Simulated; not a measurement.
Trend from Tl+ to U+: ionisation energy by Delta-SCF between NIST ground configurations, and size. All-electron calculation, scalar-relativistic Kohn-Sham, r2SCAN, spin-polarised, spherical densities, finite nucleus; open shells are filled with parallel spins first (spin-orbit coupling, left out, can overturn this in heavy ions); meta-GGA in the generalised Kohn-Sham scheme; Fermi nuclear charge, rms radius of each element as measured or else 0.836 A^(1/3) + 0.57 fm. Program: a radial shooting solver on a logarithmic mesh with Libxc functionals.

| species | configuration | configuration of the ion | IE (eV) | NIST (eV) | kind | -e(HOMO) (eV) | r at 0.001 e/bohr^3 (bohr) |
|---|---|---|---|---|---|---|---|
| Tl+ | [Hg] | [Xe] 4f14 5d10 6s1 | 20.383 | 20.428 | exp. | 16.537 (6s) | 3.94 |
| Pb+ | [Hg] 6p1 | [Hg] | 13.517 | 15.032 | exp. | 10.300 (6p) | 4.21 |
| Bi+ | [Hg] 6p2 | [Hg] 6p1 | 15.995 | 16.703 | exp. | 12.354 (6p) | 4.31 |
| Po+ | [Hg] 6p3 | [Hg] 6p2 | 18.173 | 19 | semi-emp. | 14.224 (6p) | 4.31 |
| At+ | [Hg] 6p4 | [Hg] 6p3 | 17.255 | 17.88 | semi-emp. | 13.598 (6p) | 4.30 |
| Rn+ | [Hg] 6p5 | [Hg] 6p4 | 19.875 | 19.0 | theory | 15.804 (6p) | 4.25 |
| Fr+ | [Rn] | [Hg] 6p5 | 22.196 | 22 | semi-emp. | 17.816 (6p) | 4.19 |
| Ra+ | [Rn] 7s1 | [Rn] | 9.974 | 10.147 | exp. | 8.061 (7s) | 4.80 |
| Ac+ | [Rn] 7s2 | [Rn] 7s1 | 11.323 | 11.75 | semi-emp. | 9.273 (7s) | 5.19 |
| Th+ | [Rn] 6d1 7s2 | [Rn] 5f1 6d1 | 11.471 | 12.1 | exp. | 9.785 (6d) | 5.13 |
| Pa+ | [Rn] 5f2 7s2 | [Rn] 5f2 6d1 | 12.110 | 11.9 | semi-emp. | 9.606 (7s) | 5.07 |
| U+ | [Rn] 5f3 7s2 | [Rn] 5f4 | 10.641 | 11.6 | exp. | 9.732 (7s) | 5.02 |

Reference values: NIST Atomic Spectra Database (exp. = measured, semi-emp. = semi-empirical, theory = theoretical value adopted there). Open shells are spherical and high-spin; term and fine-structure splittings are not resolved. Spin-orbit splitting is averaged out at the scalar-relativistic level.

Run times: 24 timed runs behind this took 0.23 to 0.3 s of wall time each (median 0.26 s), on one thread (processor not recorded).
